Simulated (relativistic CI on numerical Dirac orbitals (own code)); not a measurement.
## Line list: Electric-dipole lines, Es3+

Calculated at this level of theory: Dirac-Coulomb-Breit CI, KLI orbitals optimised for each configuration, model QED, valence Slater integrals scaled by 0.85, P86 correlation energy added to each configuration (own radial code, finite nucleus).

CI space (outside the closed core [Xe] 4f14 5d10 6s2): 5f¹⁰6p⁶, 5f⁹6p⁶6d, 5f⁹6p⁶7s, 5f⁹6p⁶7p, 5f¹²6p⁴, 5f¹¹6p⁵, 5f⁹6p⁶8s, 5f⁹6p⁶7d, 5f⁹6p⁶6f, 5f⁸6p⁶7s², 5f⁹6p⁶9s. Levels of other configurations are missing.

```tsv
λ vac (nm)	Lower	Upper	A (s⁻¹)	gf	Branching (%)
98.821	5f¹⁰6p⁶ ⁵I8 [1]	5f⁹6p⁶6d ⁵H°7 [390]	5.34e+08	1.17e+00	89.8
99.365	5f¹⁰6p⁶ ⁵I8 [1]	5f⁹6p⁶6d ³I°7 [384]	5.16e+08	1.15e+00	95.3
99.662	5f¹⁰6p⁶ ⁵I8 [1]	5f⁹6p⁶6d ³K°8 [377]	9.89e+07	2.50e-01	87.4
100.42	5f¹⁰6p⁶ ⁵I8 [1]	5f⁹6p⁶6d ⁵K°7 [365]	1.40e+08	3.17e-01	94.3
100.61	5f¹⁰6p⁶ ⁵I8 [1]	5f⁹6p⁶6d ⁵H°7 [362]	6.44e+08	1.47e+00	90.6
100.93	5f¹⁰6p⁶ ⁵I8 [1]	5f⁹6p⁶6d ³K°8 [356]	1.41e+08	3.66e-01	92.0
101.87	5f¹⁰6p⁶ ⁵I8 [1]	5f⁹6p⁶6d ⁵I°8 [337]	1.30e+08	3.44e-01	91.1
102.22	5f¹⁰6p⁶ ⁵I8 [1]	5f⁹6p⁶6d ⁵K°9 [331]	3.72e+07	1.11e-01	83.5
102.48	5f¹⁰6p⁶ ⁵I8 [1]	5f⁹6p⁶6d ⁵K°7 [326]	1.21e+08	2.85e-01	70.8
102.82	5f¹⁰6p⁶ ⁵I8 [1]	5f⁹6p⁶6d ⁵K°8 [323]	2.23e+08	6.01e-01	97.3
103.26	5f¹⁰6p⁶ ⁵I8 [1]	5f⁹6p⁶6d ⁵H°7 [315]	3.17e+07	7.60e-02	72.3
103.41	5f¹⁰6p⁶ ⁵I8 [1]	5f⁹6p⁶6d ⁵I°8 [312]	7.58e+08	2.07e+00	97.3
103.58	5f¹⁰6p⁶ ⁵I8 [1]	5f⁹6p⁶6d ⁵L°9 [310]	2.00e+07	6.12e-02	58.8
105.01	5f¹⁰6p⁶ ⁵I8 [1]	5f⁹6p⁶6d ⁵K°9 [294]	5.88e+08	1.85e+00	99.2
105.03	5f¹⁰6p⁶ ⁵I8 [1]	5f⁹6p⁶6d ⁵K°8 [292]	3.67e+07	1.03e-01	67.3
105.15	5f¹⁰6p⁶ ⁵I8 [1]	5f⁹6p⁶6d ⁵H°7 [290]	5.94e+07	1.48e-01	83.7
105.60	5f¹⁰6p⁶ ⁵I8 [1]	5f⁹6p⁶6d ⁵K°9 [284]	4.87e+08	1.55e+00	99.8
106.30	5f¹⁰6p⁶ ⁵I8 [1]	5f⁹6p⁶6d ⁵H°7 [276]	2.42e+07	6.14e-02	87.2
107.62	5f¹⁰6p⁶ ⁵I8 [1]	5f⁹6p⁶6d ⁵I°8 [259]	4.40e+07	1.30e-01	75.8
110.31	5f¹⁰6p⁶ ⁵I7 [2]	5f⁹6p⁶6d ⁵H°7 [390]	2.85e+07	7.79e-02	4.8
113.86	5f¹⁰6p⁶ ⁵I6 [5]	5f⁹6p⁶6d ³K°6 [393]	3.87e+07	9.78e-02	41.0
115.04	5f¹⁰6p⁶ ³G5 [3]	5f⁹6p⁶6d ³F°4 [328]	6.50e+07	1.16e-01	49.2
116.30	5f¹⁰6p⁶ ⁵I6 [5]	5f⁹6p⁶6d ⁵H°7 [362]	3.60e+07	1.09e-01	5.1
118.56	5f¹⁰6p⁶ ⁵I8 [1]	5f⁹6p⁶6d ⁵H°7 [165]	5.72e+07	1.81e-01	95.5
124.18	5f¹⁰6p⁶ ⁵I8 [1]	5f⁹6p⁶6d ⁵I°8 [141]	1.85e+07	7.26e-02	98.4
131.69	5f¹⁰6p⁶ ⁵I8 [1]	5f⁹6p⁶6d ⁵I°8 [120]	2.27e+07	1.00e-01	93.7
132.54	5f¹⁰6p⁶ ⁵I8 [1]	5f⁹6p⁶6d ⁷H°7 [118]	2.33e+07	9.21e-02	70.8
141.16	5f¹⁰6p⁶ ⁵I7 [2]	5f⁹6p⁶6d ⁵I°7 [145]	1.58e+07	7.08e-02	53.4
142.40	5f¹⁰6p⁶ ⁵I8 [1]	5f⁹6p⁶6d ⁷H°8 [96]	2.66e+07	1.38e-01	98.1
153.77	5f¹⁰6p⁶ ³G5 [3]	5f⁹6p⁶6d ⁵G°6 [119]	1.68e+07	7.76e-02	61.2
```

Terms are leading LS components. Brackets give the number of a level in order of energy, since labels repeat. The list gives strong lines, with weight on those to low levels, without lines whose two gauges differ by over a factor of 2.5, among the lowest 400 of 9417 levels, so that lines to higher ones, which can be the strongest, are missing, and without lines across small gaps between configurations, and without 14 lines that miss the measured interval by over 3.5 %, start from a term whose rates miss tabulated ones by over 60 %, have gauges far apart or, lacking measured levels, span too small a gap for the errors found; lines with a level outside our table were not tested and can miss by more. Levels whose partners in the same complex of configurations lie outside the list can be far off, and so can their lines. Rates are taken at the computed energies, electric ones in the length gauge.

For a near-neutral ion this model can misplace configurations by up to about 10,000 cm⁻¹ (more where the count of f electrons changes) and terms by 10 to 25 % of their spread. Rates follow the energies as ν³ (E1, M1) or ν⁵ (E2), so they and the lifetimes can be off by large factors. The fine structure of a lone outer electron comes out too small, for d and f at times inverted, and misplaced configurations move strength between like terms.

LS names give the leading component of a level, which can be under half, so a name can repeat, a term be missing and a line seem to break the LS rules.

The calculation behind this needed 12 s (wall time) on one thread (processor not recorded).
